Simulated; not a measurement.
Reactions of C$_{2}$H$_{7}$FOSi, SMILES `CC[SiH](O)F`.

Isolated molecules relaxed with PBE0-D4/def2-TZVP; ΔE leaves out vibrations. CBS: MP2 limit from def2 TZ/QZ plus the TZ coupled-cluster correction, frozen cores. This one scheme is used for every species, atoms too. Functionals use def2-TZVPP. Open shells (•) are unrestricted, without spin–orbit coupling. Spin–orbit coupling would lower the free atoms: a little for C, F, O, Si. Elements past krypton have def2 core potentials. Bonds to Ge, I are less sure, by a few kJ/mol each and by 10 to 20 or more in all where they break to atoms, as the def2 sets lack core-valence functions. Scalar relativity is left out up to krypton. Each species was taken in one conformer, which may not be the lowest.

```
                                                    reaction  PBE0-D4 (kcal/mol)  PBE-D4 (kcal/mol)
                    `CC[SiH](O)F` + HI → `CC[SiH](F)I` + H₂O                 2.6                2.3
                 `CC[SiH](O)F` → 2 C• + F• + 7 H• + O• + Si•              1118.6             1134.6
     `CC[SiH](O)F` + `O[SiH2]F` → `O[SiH](F)O[SiH2]F` + `CC`               -31.0              -29.3
`CC[SiH](O)F` + `BN[SiH2]Cl` → `BN(CC)[SiH2]Cl` + `O[SiH2]F`                16.1               15.7
                   `CC[SiH](O)F` + BH₃ → `B[SiH](F)CC` + H₂O                29.6               27.8
                            `CC[SiH](O)F` → F• + `CC[SiH]O`•               156.4              159.6
  `CC[SiH](O)F` + `[OH][GeH3]` → `O[SiH](F)[O][GeH3]` + `CC`               -32.1              -30.5
                  `CC[SiH](O)F` + HCl → `O[SiH](F)CCl` + CH₄                 3.7                2.8
         `CC[SiH](O)F` + `COC=N` → `COC(C)=N` + `C[SiH](O)F`                -8.7               -8.2
                            `CC[SiH](O)F` → `CCF` + `O[SiH]`                99.4               94.7
```

Give the CCSD(T)/CBS values in the same order. (Best estimate.)

Computed: 3.2, 1127.3, -33.1, 15.4, 32.1, 164.5, -34.3, 3.8, -8.7, 100.2 kcal/mol.

Largest T1 diagnostic: 0.016, for `O[SiH]`.

Wall-clock times of runs on species here (2 to 15 atoms): PBE-D4/def2-TZVPP single point (22 runs), 0.25 to 7 s each on 2 to 4 threads, plus one NVIDIA H100 GPU for one of the runs; PBE0-D4/def2-TZVP vibrational analysis (18 runs), 0.8 s to 2.9 min each on 2 to 4 threads. They ran on various AMD EPYC, Arm Neoverse and Intel Xeon processors (where recorded). Some hosts and some GPUs were shared with other jobs. The program was a development build.
